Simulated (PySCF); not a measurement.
# What settings do to a single point of Nd2O3

The sound run of Nd2O3 (singlet in the valence; each metal's 4f electrons, 3 of them, lie in its core potential, out of spins and levels) uses PySCF 2.14.0, RKS B3LYP, Nd lcecp-1-SVP with ECP49, O def2-SVP; non-relativistic Hamiltonian with scalar-relativistic core potentials where named; density fitting; no spin-orbit coupling, grid (50, 194), threshold 1e-8 Eh and 55 cycles, at the relaxed geometry:

```xyz
5

Nd   -0.5531   -0.0454    2.1066
Nd   -0.5531   -0.0454   -2.1066
O    -0.9489   -0.0778    0.0000
O     1.2957    0.1063    2.4422
O     1.2957    0.1063   -2.4422
```

There Nd1 has a Mulliken charge of 0.76 e and the dipole about the centre of mass is 12.13 D. Each run below changes one thing and starts from free metal ions and neutral atoms unless it says otherwise; with 55 cycles, smearing, a level shift and second-order steps follow where DIIS fails, and their cycles count. Energy shifts count from the sound run. On f atoms grids over 110 angular points are at least (60, 302).

| change | outcome | cycles | energy shift (eV) | largest force component (eV/Å) | charge on Nd1 (e) | dipole about the centre of mass (D) |
| --- | --- | --- | --- | --- | --- | --- |
| grid (99, 590) | converged | 11 | -0.0016 | 0.01 | 0.76 | 12.13 |

(1) One further run converged with energy shift (eV) 44.99, largest force component (eV/Å) 199.86, charge on Nd1 (e) -0.30, dipole about the centre of mass (D) 10.21. Which change was it?
A. start from a density of up to 30 smeared cycles (not counted)
B. all coordinates × 1.05
C. O3 put 1.1 Å from Nd1, limit 88 cycles

(2) And the other changes listed?

Unsound on purpose, so not properties of the compound: O3 put 1.1 Å from Nd1, limit 88 cycles.

Forces carry noise of the integration grid, about 0.01 to 0.03 eV/Å.

A rough frequency check found unstable modes, so the relaxed geometry is probably a saddle point. An lcecp potential fixes the number of 4f electrons, so in runs with it no electron can move into or out of that shell.

Answers

(1) C.

(2) 
```csv
change,outcome,cycles,energy shift (eV),largest force component (eV/Å),charge on Nd1 (e),dipole about the centre of mass (D)
start from a density of up to 30 smeared cycles (not counted),converged,8,0.0000,0.00,0.76,12.13
all coordinates × 1.05,converged,11,0.46,2.68,0.82,13.01
```

Run times: 7 timed runs behind this (inputs of 5 atoms) took 6.1 s to 2.4 min of wall time each (median 11 s), on 2 threads of Arm Neoverse V1. The hosts were shared, so the times are rough.
